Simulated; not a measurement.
HfCp*H3 (C₁₀H₁₈Hf), relaxed as a singlet with RKS PBE-D4/def2-SVP, starting from the GFN2-xTB geometry. Force threshold 0.03 eV/Å.

In the def2 sets Hf takes a core potential; there is no spin–orbit coupling. The relaxation made no stability test and no search for a lower SCF solution.

Start:

```xyz
29

Hf    0.489   -1.971    0.417
C    -0.180   -0.157   -2.720
C    -0.080   -0.074   -1.220
C    -1.171   -0.167   -0.312
C    -2.610   -0.391   -0.694
C    -0.708    0.235    0.972
C    -1.579    0.525    2.166
C     0.672    0.552    0.863
C     1.502    1.224    1.925
C     1.063    0.355   -0.492
C     2.377    0.777   -1.095
H    -0.433    0.823   -3.131
H    -0.954   -0.858   -3.029
H     0.762   -0.472   -3.166
H    -3.177   -0.815    0.134
H    -2.694   -1.064   -1.546
H    -3.082    0.556   -0.970
H    -1.028    0.411    3.098
H    -1.948    1.552    2.119
H    -2.442   -0.138    2.198
H     1.204    0.906    2.923
H     1.378    2.308    1.869
H     2.561    1.004    1.799
H     3.192    0.674   -0.380
H     2.333    1.825   -1.402
H     2.618    0.183   -1.976
H    -0.692   -2.704    1.630
H     2.188   -2.089    1.127
H     0.441   -3.010   -1.107
```

Q: Estimate the energy that the relaxation releases and the steps that it takes.

A: 7.3 kcal/mol, in 9 steps; 20 s on 2 threads of AMD EPYC 7R13 on a shared host and a share (18 GiB) of an NVIDIA H100 80GB HBM3. The force fell under the threshold at step 7, but the optimiser went on. No frequencies were taken in this run, so the end may be a saddle point.

Q: Does the start keep its bonding?

A: By distances, no bond broke or formed. The bond that changes most is Hf1–C8, from 2.57 to 2.49 Å (atoms count from 1).

Q: Predict the relaxed structure.

A: 
```xyz
29

Hf    0.443   -1.767    0.375
C    -0.178   -0.161   -2.745
C    -0.108    0.029   -1.257
C    -1.210   -0.049   -0.338
C    -2.602   -0.486   -0.687
C    -0.745    0.341    0.962
C    -1.574    0.501    2.203
C     0.655    0.664    0.848
C     1.515    1.173    1.968
C     1.044    0.473   -0.518
C     2.410    0.691   -1.099
H    -0.404    0.805   -3.249
H    -0.967   -0.881   -3.032
H     0.777   -0.536   -3.160
H    -3.151   -0.856    0.201
H    -2.601   -1.296   -1.445
H    -3.188    0.356   -1.115
H    -1.013    0.225    3.116
H    -1.895    1.560    2.323
H    -2.485   -0.126    2.174
H     1.314    0.642    2.921
H     1.322    2.253    2.153
H     2.593    1.055    1.745
H     3.192    0.707   -0.316
H     2.457    1.659   -1.647
H     2.680   -0.102   -1.828
H    -0.822   -2.405    1.610
H     2.183   -1.765    1.087
H     0.357   -2.702   -1.252
```
Bond lengths: 10 × C–C 1.43 to 1.50 Å; 5 × C–Hf 2.49 Å; 15 × C–H 1.11 Å; 3 × H–Hf 1.88 Å.
